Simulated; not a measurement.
`O=C=[N][Ge]([Cl])([Cl])[Cl]` at its PBE0-D4/def2-TZVP geometry, where that method's forces vanish. Total charge 0; spin multiplicity 1.

```
atom   x (Å)   y (Å)   z (Å)
  O1   1.383  -1.742   1.985
  C2   0.602  -1.135   1.382
  N3  -0.275  -0.531   0.814
 Ge4  -0.385   0.541  -0.629
 Cl5   0.056  -0.561  -2.383
 Cl6   0.980   2.151  -0.448
 Cl7  -2.359   1.277  -0.720
```

(1) For each bond, give half the difference of the two atoms' forces along it (eV/Å; positive pushes the atoms apart) under PBE-D4, r2SCAN-D4, B3LYP-D4, ωB97M-V in def2-TZVPP. (Best estimate.)

Results:

(1) Computed: 
```tsv
bond	length (Å)	PBE-D4	r2SCAN-D4	B3LYP-D4	ωB97M-V
O1–C2	1.158	1.00	0.37	0.28	0.04
C2–N3	1.207	0.16	0.07	-0.15	0.05
N3–Ge4	1.801	-0.12	-0.08	0.07	-0.01
Ge4–Cl5	2.118	0.20	0.04	0.19	-0.01
Ge4–Cl6	2.119	0.20	0.04	0.19	-0.01
Ge4–Cl7	2.109	0.20	0.03	0.17	0.00
```

B3LYP here is the variant with VWN-RPA as its local correlation; programs differ in this.

Wall times of runs on this molecule (7 atoms): PBE-D4/def2-TZVPP single point, 3.6 s; PBE0-D4/def2-TZVP vibrational analysis, 4.3 min. They ran on 4 threads of Arm Neoverse V2. The hosts were shared, and the program was a development build.
